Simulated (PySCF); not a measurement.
A survey of $^{19}$F NMR shifts

PySCF calculation with PBE0/pcSseg-1 with gauge-including orbitals and coordinates at the GFN2-xTB level; fast rotation and ring inversion assumed for equivalent nuclei, single conformer, no solvent, relativity neglected.

Shieldings were converted by a linear fit to measured shifts: $^{19}$F: δ = 146.13 − 0.903σ +14.6 on sp3 carbon (rms 6.0 ppm, 223 shifts, 7.0 ppm with the 5 outliers that the fit left out vs CFCl3, solution or neat liquid). Occasional misses reach two or three times the rms, and more in compound classes unlike the fitted ones.

Problem. Give the $^{19}$F shifts of `O=c1ccc(F)cc(F)c1`, `CO/C(F)=C(\C)F`, `O=C(O)C#CC[Si@@H]1C[C@@H]1F`, `FC(F)[C@@H]1CCO1`.

Solution. 
```tsv
compound	environment	δ (ppm)
[O:1]=[c:2]1[cH:3][cH:4][c:5]([F:6])[cH:7][c:8]([F:9])[cH:10]1	F6: fluorine on an unsaturated ring	-82.9
[O:1]=[c:2]1[cH:3][cH:4][c:5]([F:6])[cH:7][c:8]([F:9])[cH:10]1	F9: fluorine on an unsaturated ring	-88.9
[CH3:1][O:2]/[C:3]([F:4])=[C:5](\[CH3:6])[F:7]	F4: vinylic fluorine	-129.6
[CH3:1][O:2]/[C:3]([F:4])=[C:5](\[CH3:6])[F:7]	F7: vinylic fluorine	-178.7
O=C(O)C#CC[Si@@H]1C[C@@H]1F	fluorine on an sp3 carbon	-225.6
[F:1][CH:2]([F:3])[C@@H:4]1[CH2:5][CH2:6][O:7]1	F3: fluorine of a CF2 group	-130.9
[F:1][CH:2]([F:3])[C@@H:4]1[CH2:5][CH2:6][O:7]1	F1: fluorine of a CF2 group	-132.9
```

Time and hardware: 4 timed runs behind this (PBE0/pcSseg-1 NMR shielding; inputs of 13 to 17 atoms) took 11 to 90 s of wall time each, on one thread of various Arm Neoverse processors. The hosts were shared with other jobs, which can slow a run.
